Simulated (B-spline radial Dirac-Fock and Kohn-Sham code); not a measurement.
# Form factor and incoherent scattering function of Cf³⁰⁺

System: the Cf³⁰⁺ ion in the configuration [Xe] 4f14.

These are calculated numbers from an atomic code on a B-spline grid; the model is Dirac-Fock orbitals of the configuration average with a finite nucleus. f₀ is the Fourier transform of the spherical electron density, S the Waller-Hartree incoherent function, and s = sin θ/λ. The electron scattering factor follows from the Mott-Bethe formula f_e = 0.023934 Å⁻¹·(Z − f₀)/s².

| s (Å⁻¹) | f₀ | S | f_e (Å) |
| --- | --- | --- | --- |
| 0 | 68.000 | 0.000 | – |
| 0.07 | 67.744 | 0.220 | 147.784 |
| 0.09 | 67.578 | 0.362 | 89.890 |
| 0.11 | 67.372 | 0.538 | 60.583 |
| 0.14 | 66.988 | 0.861 | 37.869 |
| 0.17 | 66.518 | 1.251 | 26.072 |
| 0.22 | 65.553 | 2.033 | 16.045 |
| 0.27 | 64.378 | 2.953 | 11.038 |
| 0.34 | 62.427 | 4.414 | 7.365 |
| 0.42 | 59.843 | 6.239 | 5.177 |
| 0.52 | 56.250 | 8.624 | 3.695 |
| 0.65 | 51.305 | 11.748 | 2.645 |
| 0.8 | 45.677 | 15.268 | 1.957 |
| 1 | 38.906 | 19.642 | 1.414 |
| 1.24 | 32.250 | 24.144 | 1.023 |
| 1.55 | 25.771 | 28.908 | 0.720 |
| 1.93 | 20.256 | 33.920 | 0.500 |
| 2.4 | 16.092 | 39.391 | 0.340 |
| 2.98 | 13.259 | 45.051 | 0.228 |
| 3.71 | 10.763 | 50.170 | 0.152 |
| 4.62 | 8.093 | 54.318 | 0.101 |
| 5.74 | 5.974 | 57.746 | 0.067 |
| 7.14 | 4.776 | 60.616 | 0.044 |

f₀ starts at the number of electrons, 68, and has fallen to half at s ≈ 1.18 Å⁻¹. The sum of ⟨r²⟩ over the electrons is 7.105 bohr². For an ion f_e diverges as s goes to zero, because of the net charge.
